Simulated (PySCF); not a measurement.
The aim was a calculation of C$_{6}$H$_{14}$B (SMILES [CH2]CB(CC)CC), doublet, at a GFN2-xTB geometry with M06L/STO-3G in PySCF.

Here is a job for PySCF.
```python
from pyscf import gto, scf, dft

mol = gto.M(
    atom='''
C    -0.81571304    1.49644311    0.49606975
C    -1.12370946    1.19925143   -0.87889224
B     0.01647518    0.17386727   -0.17679816
C    -0.40761165   -1.29009994    0.31421437
C    -1.89625439   -1.64115957    0.27361715
C     1.53991635    0.43359044   -0.60280714
C     2.57255751   -0.06594262    0.41533499
H    -0.18869520    2.34297524    0.72671335
H    -1.52628180    1.23578382    1.26398046
H    -0.72690411    1.83987995   -1.65112825
H    -2.07066148    0.74139282   -1.11428056
H     0.13287451   -2.04684031   -0.26230496
H    -0.06467319   -1.42339307    1.34681979
H    -2.26508282   -1.63211672   -0.75005955
H    -2.06893838   -2.63598655    0.68182680
H    -2.48365403   -0.93469187    0.85640922
H     1.74918646   -0.07210133   -1.55179763
H     1.72785621    1.49541898   -0.78299625
H     3.58630885    0.14011116    0.07582495
H     2.42691532    0.42566764    1.37473219
H     2.47426198   -1.13793348    0.56502969
''',
    basis='sto-3g',
    spin=3,
    verbose=5,
)

mf = dft.UKS(mol)
mf.xc = 'm06l'
mf.kernel()
```

It wrote (shortened):

```
PySCF version 2.14.0

[INPUT] verbose = 5
[INPUT] max_memory = 4000
[INPUT] num. atoms = 21
[INPUT] num. electrons = 55
[INPUT] charge = 0
[INPUT] spin (= nelec alpha-beta = 2S) = 3
[INPUT] symmetry False subgroup None
[INPUT] Mole.unit = angstrom
[INPUT] Symbol           X                Y                Z      unit          X                Y                Z       unit  Magmom
[...]
[INPUT] ---------------- BASIS SET ----------------
[INPUT] l, kappa, [nprim/nctr], expnt,             c_1 c_2 ...
[INPUT] B
[...]
                                8.8873622         0.53532814
                                2.405267          0.44463454
[...]
                                0.5198205         0.39951283
                                0.1690618         0.70011547
[...]
                                0.5198205         0.60768372
                                0.1690618         0.39195739
[INPUT] C
[...]
                                13.045096         0.53532814
                                3.5305122         0.44463454
[...]
                                0.6834831         0.39951283
                                0.2222899         0.70011547
[...]
                                0.6834831         0.60768372
                                0.2222899         0.39195739
[INPUT] H
[...]
                                0.62391373        0.53532814
                                0.1688554         0.44463454

nuclear repulsion = 297.183018922299
number of shells = 35
number of NR pGTOs = 147
number of NR cGTOs = 49
basis = sto-3g
ecp = {}

******** <class 'pyscf.dft.uks.UKS'> ********
method = UKS
initial guess = minao
damping factor = 0
level_shift factor = 0
DIIS = <class 'pyscf.scf.diis.CDIIS'>
diis_start_cycle = 1
diis_space = 8
diis_damp = 0
SCF conv_tol = 1e-09
SCF conv_tol_grad = None
SCF max_cycles = 50
direct_scf = True
direct_scf_tol = 1e-13
number electrons alpha = 29  beta = 26
XC library pyscf.dft.libxc version 7.1.2
    S. Lehtola, C. Steigemann, M. J. T. Oliveira, and M. A. L. Marques,  SoftwareX 7, 1–5 (2018)
XC functionals = m06l
    Y. Zhao and D. G. Truhlar,  J. Chem. Phys. 125, 194101 (2006)
    Y. Zhao and D. G. Truhlar,  J. Chem. Phys. 125, 194101 (2006)
    Y. Zhao and D. G. Truhlar,  Theor. Chem. Acc. 120, 215 (2008)
radial grids:
    Treutler-Ahlrichs [JCP 102, 346 (1995); DOI:10.1063/1.469408] (M4) radial grids

becke partition: Becke, JCP 88, 2547 (1988); DOI:10.1063/1.454033
pruning grids: <function nwchem_prune>
[...]
[-9.86180484 -9.86133771 -9.85388185 -9.85342932 -9.83729875 -9.83155861
 -6.3375544  -0.70886826 -0.6665474  -0.66332708 -0.53382828 -0.52593663
 -0.51138249 -0.40954079 -0.38670575 -0.36061254 -0.35373603 -0.34751891
 -0.33590474 -0.30002865 -0.27726736 -0.27642529 -0.26609403 -0.26177481
 -0.25447646 -0.18187607 -0.15865611 -0.02864462  0.3040537   0.32060847
  0.36493205  0.38488796  0.39219369  0.41001832  0.4112361   0.41984169
  0.42628624  0.43754523  0.45924777  0.46881407  0.48903231  0.50173122
  0.51159641  0.5193055   0.53160351  0.53846402  0.57093839  0.61848057
  0.63815323]
multiplicity <S^2> = 3.7598778  2S+1 = 4.0049358
nelec by numeric integration = [29.00002545 26.00002869]
E1 = -936.7367007565456  E2 = 381.30320113522964  Ecoul = 423.2438443527085  Exc = -41.94064321747882
cycle= 13 E= -258.250480699017  delta_E= -1.14e-10  |g|= 5.81e-06  |ddm|= 3.18e-05

  alpha mo_energy =
[-9.87454955 -9.87397461 -9.85498294 -9.85359586 -9.83834775 -9.832164
 -6.35448505 -0.76100575 -0.67607552 -0.66746621 -0.55660228 -0.54509182
 -0.53083416 -0.43011314 -0.42524949 -0.36687267 -0.36487891 -0.35747586
 -0.34306641 -0.3171905  -0.31017901 -0.28455266 -0.2808521  -0.27251846
 -0.26304115 -0.22772227 -0.1959089  -0.15509661  0.18677776  0.31446309
  0.33346412  0.37949203  0.38530423  0.39211839  0.39747547  0.40675621
  0.41910597  0.43127346  0.43741433  0.46642757  0.47408857  0.48670013
  0.49759917  0.51092346  0.52280165  0.52858228  0.54986623  0.5744784
  0.59031671]
  beta  mo_energy =
[-9.86180307 -9.86133256 -9.85388292 -9.85343254 -9.837304   -9.83155802
 -6.33755437 -0.70886669 -0.66654844 -0.66332795 -0.53382929 -0.52593734
 -0.511381   -0.40953938 -0.3867043  -0.36061348 -0.35373682 -0.34751984
 -0.33590514 -0.30002711 -0.27726878 -0.27642619 -0.26609501 -0.26177489
 -0.25447692 -0.18187683 -0.15865578 -0.02864368  0.30405495  0.32060866
  0.36493169  0.38488887  0.39219313  0.41001749  0.41123735  0.41984128
  0.4262859   0.43754361  0.45924773  0.46881358  0.48903107  0.50172979
  0.51159531  0.51930665  0.53160394  0.53846537  0.57093925  0.6184798
  0.63815232]
multiplicity <S^2> = 3.7598776  2S+1 = 4.0049357
nelec by numeric integration = [29.00002545 26.00002869]
E1 = -936.7367080273211  E2 = 381.3032084060741  Ecoul = 423.24385266788846  Exc = -41.9406442618144
Extra cycle  E= -258.250480698948  delta_E= 6.89e-11  |g|= 1.05e-05  |ddm|= 3.92e-05
converged SCF energy = -258.250480698948  <S^2> = 3.7598776  2S+1 = 4.0049357
```

Q: Find the mistake and give the fix.

A: The spin was typed as 3, another state of the same parity. The run ends without an error, but with the wrong result: -258.25048 Eh against -258.62790 Eh for the correct input (236.8 kcal/mol). Signs: electrons (alpha, beta) 29, 26 in place of 28, 27; <S^2> 3.76 in place of 0.75. Mend: spin=1.
```diff
     basis='sto-3g',
-    spin=3,
+    spin=1,
 )
```
